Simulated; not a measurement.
H₂P, charge +1, singlet, at a GFN2-xTB geometry (a state made from the parent by changing its charge); BLYP/STO-3G run with an electronic-structure code.

Input for the program:
Input:
```yaml
crystal:
  periodic: [false, false, false]
  atoms:
    - {symbol: P, position_ang: [0.00298876, -0.00086836, 0.11361593]}
    - {symbol: H, position_ang: [-0.02221062, 1.04462925, -0.84419066]}
    - {symbol: H, position_ang: [-0.02262082, -1.03160389, -0.86004835]}
basis:
  gaussian:
    orbitals: STO-3G
hamiltonian:
  xc: blyp
total_charge: 1
accuracy: high
```

What the program printed (banner, timings and long lists left out):

```
Functional definition: BLYP
163 factors; integrals over basis functions are off by at most 4.8e-9 eV
mean field evaluation 1: about -9205.4434 eV, gradient 8.2e0 eV
mean field evaluation 2: about -9205.5010 eV, gradient 6.6e0 eV
mean field evaluation 4: about -9205.6829 eV, gradient 4.2e-3 eV
mean field evaluation 8: about -9205.6613 eV, gradient 1.6e-4 eV
mean field -9205.66131168 eV, -338.3018133830 hartree, gradient 2.9e-9 eV, S^2 0.000000; 0 other end points of the search recorded, 0 dependent functions left out
reference -9205.66133975 eV, -338.3018144145 hartree; 8, 8 occupied and 3, 3 virtual orbitals, 163 factors
Total energy: -9205.66133975 eV, -338.3018144145 hartree
```
